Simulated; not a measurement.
A set of 12 reactions (substitution), with CCSD(T)/CBS values in kJ/mol:

```csv
reaction,ΔE
`C[CH2][In]([F])[SH]` + `OB(O)S` → `CCSB(O)O` + `[F][InH][SH]`,21.3
`FCC(F)CC(F)F` + H–F → `FCC(F)F` + `FCCF`,76.2
`CCCC=O` + `CC(N)O` → `CC(O)NC=O` + `CCC`,-45.4
`FC(F)(F)Br` + HBr → `FC(F)(Br)Br` + H–F,28.9
`O=COC(F)(F)F` + H₂Se → `FC(F)(F)[SeH]` + `O=CO`,1.6
`NC([SiH3])[SiH2]O` + H–F → `NC(F)[SiH2]O` + SiH₄,55.6
`CNB(C)C` + `CB(N)Cl` → `CNB(C)Cl` + `CBNC`,69.6
`CBCCF` + H₂Se → `CBC[SeH]` + `CF`,-8.6
`CSC(F)[SiH3]` + `O[SiH3]` → `FC([SiH3])O[SiH3]` + CH₃SH,32.4
`CB1B[SiH2]1` + `NB(N)O` → `CNB(N)O` + `B1B[SiH2]1`,85.8
`CN1CCCC1=O` + `BNB` → `BN(B)C` + `O=C1CCCN1`,25.3
`F[C]1=[CH][AlH]1` + HCl → `Cl[C]1=[CH][AlH]1` + H–F,-29.5
```

Calculated with an electronic-structure code (gas phase, PBE0-D4/def2-TZVP geometries, no zero-point term in ΔE). CCSD(T)/CBS adds triple-zeta CCSD(T) − MP2 to the extrapolated MP2 energy (def2 sets, frozen cores). This one scheme is used for every species. DFT in def2-TZVPP. B3LYP here is the variant with VWN-RPA as its local correlation; programs differ in this. def2 core potentials past Kr. For Br, In, Se outer-core shells are correlated without core-valence functions, which leaves a few kJ/mol of doubt a bond. Scalar relativity is left out up to krypton. One conformer a species, not always the lowest. Close contacts that the SMILES don't draw, and that count in the energies: Se···B 2.35 Å in `CBC[SeH]`.

(1) Give the mean, mean absolute and largest difference (level minus CCSD(T)/CBS, kJ/mol) for: PBE-D4, r2SCAN-D4, B3LYP-D4, ωB97X-V, ωB97M-V, B2PLYP, PBE, PBE0, HF/def2-TZVPP, CCSD/def2-TZVPP, CCSD(T)/def2-TZVPP, MP2/def2-QZVPP, MP2/CBS(def2), CCSD/CBS(def2). (Estimate.)

The largest T1 diagnostic in the set is 0.016, for `O=CO` (customary mark 0.02).

CCSD(T)/CBS is a level of theory with its own doubt, and the functionals carry their triple-zeta basis error, so these figures describe this set and don't rank the functionals.

Answers

(1) The calculation gave: 
| level | mean | mean absolute | largest |
| --- | --- | --- | --- |
| PBE-D4 | -4.2 | 7.0 | -14.2 |
| r2SCAN-D4 | -1.0 | 8.0 | -17.4 |
| B3LYP-D4 | -3.1 | 8.5 | -19.4 |
| ωB97X-V | -1.2 | 9.2 | -20.1 |
| ωB97M-V | -0.1 | 6.8 | -13.8 |
| B2PLYP | -2.3 | 7.2 | -20.2 |
| PBE | -4.7 | 8.5 | -22.6 |
| PBE0 | -2.0 | 7.0 | -15.7 |
| HF/def2-TZVPP | 0.7 | 20.2 | 41.6 |
| CCSD/def2-TZVPP | 0.9 | 5.4 | 14.1 |
| CCSD(T)/def2-TZVPP | 0.2 | 3.6 | 9.1 |
| MP2/def2-QZVPP | -0.3 | 5.5 | -10.1 |
| MP2/CBS(def2) | -0.4 | 6.8 | -12.7 |
| CCSD/CBS(def2) | 0.7 | 2.4 | 6.1 |

Wall-clock times of runs on species here (2 to 16 atoms): PBE-D4/def2-TZVPP single point (44 runs), 0.2 to 15 s each on 2 to 4 threads, plus one NVIDIA H100 GPU for 3 of the runs; wB97X-V/def2-TZVPP single point (44 runs), 0.4 to 17 s each on 2 to 4 threads, plus one NVIDIA H100 GPU for 3 of the runs; CCSD(T)/def2-QZVPP single point (12 runs), 0.75 s to 8 min each on 2 to 4 threads, plus one NVIDIA H100 GPU for 4 of the runs; PBE0-D4/def2-TZVP vibrational analysis (35 runs), 1.2 s to 6.2 min each on 2 to 4 threads, plus one NVIDIA H100 GPU for 2 of the runs. They ran on various AMD EPYC, Arm Neoverse and Intel Xeon processors (where recorded). Some hosts and some GPUs were shared with other jobs. The program was a development build.
